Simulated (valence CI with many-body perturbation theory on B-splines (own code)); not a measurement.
The numbers below are computed, except where a source is named.
**Hyperfine factors and g values of Sg34+**

Method: relativistic CI+MBPT: four valence electrons over a frozen Dirac-Fock core [Xe] 4f14, radial functions for each j: 9 s, 9 p, 10 d, 8 f, 5 g, 3 h, 1 i, with the one-electron correlation potential Σ1, the two-electron term Σ2, the three-electron term Σ3, Breit, model QED; selected CI, second order for the rest (own B-spline code, finite nucleus).

The last digits are not significant, and no measured levels were compared; by estimate large intervals hold to a few tenths of a per cent, small ones and those within an open d or f shell to about a per cent. The list stops below the first excitations out of the core. Only levels of the ground parity were solved; by the run's estimate the other parity begins above the list, which can be wrong where configurations are misplaced.

A/g_I is the dipole constant over the nuclear g factor μ/I (μ in nuclear magnetons, uniformly magnetised nucleus), B/Q the quadrupole constant per barn. Both hold the static response of the core; the bare values leave it out. Large factors of s and p1/2 electrons are usually good to 5 to 10 %; those of open d and f shells near neutrality can be off by tens of per cent, and small factors of p3/2, d and f electrons come from cancelling terms and can be off by a factor of two or in sign, in half-filled shells by more. B is blank for J = 1/2, where it vanishes, and for nearly pure S terms. Energies count from the lowest level. Levels with J = 0 are left out.

Levels are named by their leading jj configuration (3d3/2^4 stands for four electrons in 3d with j = 3/2), which in mixed levels can hold well under half, so a name can repeat and another be missing. Letters in brackets count levels of one name in rising energy.

```tsv
Level	E (cm⁻¹)	g	A/g_I (MHz)	A/g_I bare	B/Q (MHz/b)	B/Q bare
(5d3/2^3 5d5/2) J=1	204340	1.498	-7250	-3220	4960	4370
(5d3/2^3 5d5/2) J=4	235180	1.060	15400	16800	-1180	-1990
(5d3/2^3 5d5/2) J=2	241050	1.187	9020	11300	21100	19300
(5d3/2^3 5d5/2) J=3	248200	1.105	13400	15100	16300	14600
(5d3/2^2 5d5/2^2) J=2 [a]	429520	1.328	-72.6	2540	10300	9460
(5d3/2^2 5d5/2^2) J=4 [a]	439070	1.142	11300	13200	-9520	-9280
(5d3/2^2 5d5/2^2) J=3 [a]	441430	1.195	7970	10100	3050	2710
(5d3/2^2 5d5/2^2) J=5	452660	1.087	13600	15000	14900	13300
(5d3/2^2 5d5/2^2) J=6	461880	1.071	14700	16100	19100	17000
(5d3/2^2 5d5/2^2) J=1	462200	1.048	16900	18500	3360	2930
(5d3/2^2 5d5/2^2) J=3 [b]	469250	1.055	16100	17600	3180	2880
(5d3/2^2 5d5/2^2) J=4 [b]	473320	1.036	16200	17300	-2920	-2350
(5d3/2^2 5d5/2^2) J=2 [b]	475500	1.072	14500	15900	9790	8920
(5d3/2^2 5d5/2^2) J=2 [c]	504750	0.971	20400	21400	-3790	-3660
(5d3/2^2 5d5/2^2) J=4 [c]	515720	1.178	9360	11500	29300	26700
(5d3/2^2 5d5/2^2) J=2 [d]	544780	1.094	14100	15800	-12600	-11300
(5d3/2 5d5/2^3) J=4 [a]	665280	1.182	8400	10400	-19700	-18200
(5d3/2 5d5/2^3) J=3 [a]	667120	1.227	5180	7210	3530	3590
(5d3/2 5d5/2^3) J=1 [a]	678640	1.048	13200	13800	6270	5410
(5d3/2 5d5/2^3) J=5	684460	1.140	11000	12900	-12300	-11400
(5d3/2 5d5/2^3) J=6	687280	1.089	13300	14800	24900	23200
(5d3/2 5d5/2^3) J=2 [a]	700910	1.060	15600	17100	13500	11800
(5d3/2 5d5/2^3) J=3 [b]	706170	1.089	13500	15000	4660	4850
(5d3/2 5d5/2^3) J=1 [b]	737350	1.395	-1140	2540	-12400	-11100
(5d3/2 5d5/2^3) J=3 [c]	739090	1.060	15000	16300	23700	21300
(5d3/2 5d5/2^3) J=4 [b]	741970	1.055	15200	16500	24000	22300
(5d3/2 5d5/2^3) J=2 [b]	748000	1.122	12000	13800	-32200	-29300
(5d5/2^4) J=4	915870	1.174	8530	10400	-19900	-17800
```

The run behind this needed 2.5 min of wall time on one thread of Intel Xeon at 2.6 GHz (Ice Lake). The host was shared with other jobs.
